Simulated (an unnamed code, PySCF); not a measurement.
Acid–base and redox partners of COC=O. Isolated molecules, 0 K electronic values unless said otherwise. One relaxed conformer stands for each flexible species; it need not be the lowest. Strings in code marks are SMILES.

Quantity: vertical detachment energy (energy after one electron is removed minus that of the parent at the parent's geometry), in eV. Levels without diffuse functions put anions too high.

Level 1: frozen-core CCSD(T)/aug-cc-pVTZ // r2SCAN-D4/def2-TZVPD (unnamed code)
Level 2: PBE-D3(BJ)/def2-TZVPD // r2SCAN-D4/def2-TZVPD (PySCF)
Level 3: minus the HOMO energy of HF/6-31G* // r2SCAN-D4/def2-TZVPD (PySCF)
Level 4: minus the HOMO energy of PBE-D3(BJ)/def2-TZVPD // r2SCAN-D4/def2-TZVPD (PySCF)

```json
[
 {"species": "`[CH2-]OC=O` (not the most acidic site)", "level 1": "1.24", "level 2": "1.32", "level 3": "0.93", "level 4": "-1.75"}
]
```
